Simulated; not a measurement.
Relaxations of different proposals for one formula. [TiH(OH)4]−. Multiplicity 1 throughout.

Level of theory: B3LYP (VWN5)-D3(BJ)/def2-TZVPD, restricted as run.

```
                                             start                                                                                                                                                                                                                              first stationary point                                                                                        final structure  point group  ΔE (kcal/mol)
-  -----------------------------------------------  --------------------------------------------------------------------------------------------------------------------------------------------------------------------------------------------------------------------------------------------------  -----------------------------------------------------------------------------------------------------  -----------  -------------
A  square pyramidal, H at the apex, trans O/O, O/O  first-order saddle (Cs; square pyramidal, H at the apex, trans O/O, O/O; against the end: O–Ti 1.89/1.95 against 1.88/1.89/1.95 Å; H–Ti 1.72 against 1.78 Å; sorted bond angles differing by up to 38°; H–O–Ti–O torsions 5/9/76° against 0/4/88°)                                                  same bonds, distorted trigonal bipyramidal, trans O/O           Cs            0.0
B  square pyramidal, O at the apex, trans H/O, O/O                                                                                                                                                                                                                                             minimum  same bonds, distorted trigonal bipyramidal, trans O/O; against A: another conformation or arrangement           C2            0.2
C                  trigonal bipyramidal, trans O/O                                                                                                                                                                                                                                             minimum  same bonds, distorted trigonal bipyramidal, trans O/O; against A: another conformation or arrangement           C2            0.2
D                  trigonal bipyramidal, trans H/O                               first-order saddle (Cs; distorted trigonal bipyramidal, trans H/O; against the end: O–Ti 1.87/1.93 against 1.88/1.89/1.95 Å; sorted bond angles differing by up to 41°; H–O–Ti–O torsions 0/7/78/87° against 0/4/88°)                                                  same bonds, distorted trigonal bipyramidal, trans O/O           Cs            0.0
E                                pentagonal planar                                                                                                                                                                                                                                             minimum                                                  same bonds, distorted trigonal bipyramidal, trans O/O           Cs            0.0
F                                pentagonal planar                                                                                                                                                                                                                                             minimum                                                  same bonds, distorted trigonal bipyramidal, trans O/O           Cs            0.0
```

A symmetric start tends to keep its symmetry and may stop on a saddle point; such points were followed down their imaginary modes. ΔE is the electronic energy of the final structure above the lowest one found. Bonds are judged by distance (1.2 times the sum of covalent radii, 1.32 for bridging hydrogen, 1.5 where pieces are held stiffly; atoms across a flat four-ring of two O, N, S or halogen bridges, and doubly bridged s-block atoms, are not joined). An optimiser finds the nearest stationary point, so a lower structure may exist.
